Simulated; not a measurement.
Reactions of `C[SiH2]P`.

Isolated molecules relaxed with PBE0-D4/def2-TZVP; ΔE leaves out vibrations. CCSD(T)/CBS adds triple-zeta CCSD(T) − MP2 to the extrapolated MP2 energy (def2 sets, frozen cores). This one scheme is used for every species. DFT in def2-TZVPP. For Ge, Se outer-core shells are correlated without core-valence functions, which leaves a few kJ/mol of doubt a bond. Scalar relativity is left out up to krypton. Each species was taken in one conformer, which may not be the lowest. Close contacts that the SMILES don't draw, and that count in the energies: Se···B 2.28 Å in `C#CB[SiH2][SeH]`.

```
                                                              reaction  ωB97X-V (eV)  PBE0-D4 (eV)  CCSD(T)/CBS(def2) (eV)
`C[SiH2]P` + `[OH][GeH2][GeH2][F]` → `C[SiH](F)P` + `[OH][GeH2][GeH3]`         -0.88         -0.90                   -0.96
       `C[SiH2]P` + `C#CB[SiH2][SeH]` → `C#CB[SiH2]C` + `P[SiH2][SeH]`          0.01          0.16                    0.06
               `C[SiH2]P` + `CCO[SiH2]Cl` → `CC[SiH2]P` + `CO[SiH2]Cl`          0.25          0.24                    0.25
                                   `C[SiH2]P` + H–F → `F[SiH2]P` + CH₄         -1.41         -1.29                   -1.36
         `C[SiH2]P` + `C[SiH2][SiH2]O` → `O[SiH2][SiH2]P` + `C[SiH2]C`         -0.08         -0.08                   -0.09
                `C[SiH2]P` + `[NH2][AlH2]` → `C[SiH2][NH][AlH2]` + PH₃         -0.37         -0.27                   -0.38
               `C[SiH2]P` + `[SiH3][SeH]` → `C[SiH2][SiH2][SeH]` + PH₃          0.15          0.11                    0.16
                               `C[SiH2]P` + `CCO` → `CCO[SiH2]P` + CH₄         -1.00         -0.92                   -1.01
         `C[SiH2]P` + `F[SiH2][SiH2]S` → `F[SiH2]P` + `C[SiH2][SiH2]S`         -0.07         -0.08                   -0.08
       `C[SiH2]P` + `N[SiH](N)[SiH3]` → `CN[SiH](N)[SiH3]` + `[SiH3]P`          0.82          0.84                    0.87
```

Largest T1 diagnostic: 0.014, for `C#CB[SiH2]C`.

Wall times of runs on species here (2 to 15 atoms): PBE0-D4/def2-TZVPP single point (28 runs), 0.15 to 7 s each on 2 to 4 threads, plus one NVIDIA H100 GPU for one of the runs; PBE0-D4/def2-TZVP vibrational analysis (21 runs), 1.2 s to 5.1 min each on 2 to 4 threads. They ran on various AMD EPYC, Arm Neoverse and Intel Xeon processors (where recorded). Some hosts and some GPUs were shared, and the program was a development build.
